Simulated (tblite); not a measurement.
Species: C₄H₁₂NOPSi.
Structure used (GFN2-xTB), in Å, numbered top down from 1:
```xyz
20
C4H12NOPSi angstrom
C     -2.0945   -1.3536    0.8521
C     -1.3784   -0.2535    1.0195
P     -0.0800    0.3360   -0.1014
C     -0.3690   -0.4542   -1.7350
C     -0.4074    2.1397   -0.3447
O      0.7581    2.7155   -0.8455
N      1.3870    0.2937    0.4540
Si     2.3024   -1.0765    0.9475
H     -2.7809   -1.7063    1.6059
H     -2.0395   -1.9379   -0.0516
H     -1.4221    0.3083    1.9467
H     -1.4019   -0.3487   -2.0581
H     -0.0951   -1.5062   -1.6766
H      0.2954    0.0428   -2.4422
H     -1.2177    2.3091   -1.0609
H     -0.6948    2.5829    0.6242
H      1.4958    2.2548   -0.4043
H      2.5823   -1.9897   -0.1717
H      1.6211   -1.8658    1.9841
H      3.5340   -0.4797    1.4548
```

Level: GFN2-xTB in tblite, geometry and Hessian alike; calculated harmonic values, unscaled, isolated species. Errors from tens to a few hundred cm⁻¹ against measured bands are possible. Modes of hydrogen on silicon can be 10 to 20 % off. One conformer, not necessarily the lowest.

Harmonic wavenumbers (cm⁻¹): 45.4, 55.2, 59.1, 80.9, 98.4, 149.1, 183.7, 188.5, 215.6, 246.8, 277.0, 324.9, 397.9, 476.3, 526.9, 578.2, 581.6, 643.0, 713.7, 730.8, 755.9, 764.5, 804.4, 809.9, 822.6, 844.2, 874.6, 905.0, 988.2, 1001.3, 1082.9, 1115.3, 1214.0, 1228.6, 1238.3, 1292.8, 1318.5, 1392.0, 1418.8, 1432.1, 1437.9, 1656.2, 2158.6, 2185.3, 2282.5, 2812.8, 2937.3, 2992.6, 3003.3, 3012.4, 3016.0, 3086.8, 3115.0, 3323.4.

A = 1414, B = 1246, C = 837.5 MHz; mass 149.043 u (most abundant isotopes); point group C1, symmetry number 1.

Q: Zero-point energy?

A: Half the sum of the wavenumbers: 32449 cm⁻¹ = 92.77 kcal/mol.

Q: What is S at 298.15 K and 1 bar for an ideal gas of classical rigid rotors and harmonic oscillators?

A: Translation 40.93, rotation 29.77, vibration 41.57: S = 112.3 cal/(mol K).

Q: And Cp and H(298.15 K) − H(0)?

A: Cp = 46.55 cal/(mol K), of which vibrations give 38.60 (their classical limit is 54 R = 107.3); H(298.15 K) − H(0) = 8.60 kcal/mol without the zero-point energy, 6.23 from vibrations.

Q: How do the functions run with temperature in this model?

A: 
| T (K) | S (cal/(mol K)) | Cp (cal/(mol K)) | H − H(0) (kcal/mol) | G − H(0) (kcal/mol) | ln q(vib) |
| --- | --- | --- | --- | --- | --- |
| 50 | 62.0 | 16.6 | 0.58 | -2.52 | 0.94 |
| 100 | 75.9 | 23.9 | 1.60 | -5.99 | 2.92 |
| 373.15 | 123.6 | 54.3 | 12.39 | -33.72 | 13.00 |
| 500 | 141.0 | 65.0 | 19.98 | -50.53 | 17.21 |
| 750 | 170.4 | 79.6 | 38.19 | -89.57 | 24.83 |
| 1000 | 194.6 | 89.1 | 59.36 | -135.28 | 31.66 |

q(vib) and H(0) count from the zero-point level.

Q: Blend soft modes into free rotors: weight 1/[1 + (100 cm⁻¹/ν̃)⁴] for the oscillator and the rest for a rotor with moment μB/(μ + B), μ = h/(8π²ν), B = 10⁻⁴⁴ kg m². What vibrational entropy results?

A: 37.29 cal/(mol K) in place of 41.57, which changes −T·S at 298.15 K by +1.28 kcal/mol.

Q: Which modes carry the vibrational entropy at 298.15 K?

A: 45.4 cm⁻¹: 5.01; 55.2 cm⁻¹: 4.62; 59.1 cm⁻¹: 4.49; 80.9 cm⁻¹: 3.87; 98.4 cm⁻¹: 3.49; 149.1 cm⁻¹: 2.68 cal/(mol K); the other 48 give 17.42 together.

Q: What must be added to the electronic energy to get the Gibbs energy at 298.15 K and 1 bar?

A: ZPE + [H(298.15 K) − H(0)] − T·S = 92.77 + 8.60 − 33.47 = 67.90 kcal/mol.

Hindered rotation and anharmonicity are outside this model. Other conformers, if any are populated, would add a mixing term that is left out. The structure is chiral; the term R ln 2 for an equal mix with its mirror image is left out.

The run took 0.92 s wall on an Arm Neoverse V1 with one thread, on a shared host. The figure is for the frequency step alone.
